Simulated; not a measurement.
Reactions of CH5FOSn, SMILES `C[O][SnH2][F]`.

Gas-phase electronic energies from the program, PBE0-D4/def2-TZVP geometries. CCSD(T)/CBS is the MP2 limit (def2-TZVPP, def2-QZVPP) plus CCSD(T) − MP2 in def2-TZVPP, frozen cores. This one scheme is used for every species, atoms too. Functionals use def2-TZVPP. Open shells (•) are unrestricted, without spin–orbit coupling. Spin–orbit coupling would lower the free atoms: a little for F. Elements past krypton have def2 core potentials. Bonds to In, Se, Sn are less sure, by a few kJ/mol each and by 10 to 20 or more in all where they break to atoms, as the def2 sets lack core-valence functions. Scalar relativity is left out up to krypton. Each species was taken in one conformer, which may not be the lowest.

```csv
reaction,PBE-D4 (eV),r2SCAN-D4 (eV)
`C[O][SnH2][F]` → `[F][SnH3]` + `C=O`,1.34,1.42
`C[O][SnH2][F]` + `[OH][In]([OH])[O][SiH3]` → `C[O][SnH]([F])[O][SiH3]` + `[OH][InH][OH]`,-0.19,-0.21
`C[O][SnH2][F]` → `C[O]`• + `[F][SnH2]`•,3.37,3.30
`C[O][SnH2][F]` + `C=N` → `C[O][SnH2][CH]=N` + H–F,0.80,0.90
`C[O][SnH2][F]` + `FC(F)F` → `[F][SnH2][C](F)(F)F` + CH₃OH,0.68,0.78
`C[O][SnH2][F]` + F• → `C[O][SnH][F]`• + H–F,-3.14,-2.88
`C[O][SnH2][F]` + H₂S → `C[O][SnH2][SH]` + H–F,0.02,0.08
`C[O][SnH2][F]` + `N=C=O` → `O=C=[N][SnH2][F]` + CH₃OH,-0.17,-0.20
`C[O][SnH2][F]` + `OC(F)([SiH3])[SeH]` → `C[O][SnH2][SeH]` + `OC(F)(F)[SiH3]`,-0.45,-0.50
`C[O][SnH2][F]` → `FC[O][SnH3]`,0.95,0.97
```

**Question.** Give the CCSD(T)/CBS values in the same order. (An estimate is asked.)

**Answer.** Computed: 1.43, -0.20, 3.84, 0.84, 0.85, -2.76, -0.01, -0.25, -0.44, 1.07 eV.

Largest T1 diagnostic: 0.019, for `C[O]`•.

Wall times of runs on species here (2 to 13 atoms): PBE-D4/def2-TZVPP single point (23 runs), 0.2 to 7 s each on 2 to 4 threads, plus one NVIDIA H100 GPU for one of the runs; PBE0-D4/def2-TZVP vibrational analysis (20 runs), 1.2 s to 7.6 min each on 2 to 4 threads, plus one NVIDIA H100 GPU for one of the runs. They ran on various AMD EPYC, Arm Neoverse and Intel Xeon processors (where recorded). Some hosts and some GPUs were shared, so the times are rough. The program was a development build.
